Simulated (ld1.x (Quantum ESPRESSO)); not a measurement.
How hard is this carbon (C) PAW potential?

carbon (C), PAW, made with ld1.x (Quantum ESPRESSO) 7.5 (PBE, non-relativistic). Core [He], reference 2s1 2p0 (charge +3). Waves: 2s (bound): rcut 0.90, rcutus 1.00 bohr; 2s channel at -3.2 Ry: rcut 0.90, rcutus 1.00 bohr; 2p (bound, empty): rcut 2.00, rcutus 2.50 bohr; 2p channel at -2.55 Ry: rcut 2.00, rcutus 2.50 bohr. Local part: all-electron potential smoothed inside 1.90 bohr (lloc = -1). Core correction: a·sin(br)/r model core inside 1.00 bohr. Augmentation charge: BESSEL, radius 0.85 bohr.

The pseudo-atom Hamiltonian at the reference potential is diagonalised in spherical Bessel functions j_l(qr) that vanish at 20 bohr, with q² up to the cutoff. All-electron valence levels (Ry): 2s -4.1218, 2p -3.5353.

Task: How do the lowest levels (Ry) of each channel move with the cutoff, and are there ghosts?

Result:

```tsv
cutoff (Ry)	s #1	p #1	p #2	d #1	d #2	f #1	f #2	Σ f·Δε (mRy)
8	-4.0595	-3.5224	-1.1120	-1.2010	-0.6133	-0.6009	-0.3783	62.3
10	-4.0599	-3.5314	-1.1277	-1.2087	-0.6169	-0.6014	-0.3787	61.9
12	-4.0642	-3.5343	-1.1454	-1.2128	-0.6188	-0.6016	-0.3789	57.7
15	-4.0732	-3.5351	-1.2014	-1.2149	-0.6198	-0.6017	-0.3790	48.7
18	-4.0904	-3.5351	-1.2807	-1.2163	-0.6204	-0.6017	-0.3790	31.5
21	-4.1009	-3.5352	-1.3515	-1.2166	-0.6206	-0.6017	-0.3790	20.9
30	-4.1169	-3.5353	-1.3749	-1.2168	-0.6207	-0.6017	-0.3790	4.9
35	-4.1203	-3.5353	-1.3759	-1.2168	-0.6207	-0.6017	-0.3790	1.5
40	-4.1214	-3.5353	-1.3760	-1.2168	-0.6207	-0.6017	-0.3790	0.5
45	-4.1215	-3.5353	-1.3762	-1.2168	-0.6207	-0.6017	-0.3790	0.3
50	-4.1215	-3.5353	-1.3765	-1.2168	-0.6207	-0.6017	-0.3790	0.3
400	-4.1218	-3.5353	-1.3767	-1.2168	-0.6207	-0.6017	-0.3790	0.0
```

Result: no extra level below or beside the all-electron valence levels (s, p, d, f tested); 10 mRy is reached at 30 Ry and 1 mRy at 40 Ry.

6 of 7 tests not solved or not reliable.

Time and hardware: the run behind this needed 1.5 s of wall time on one thread (processor not recorded).
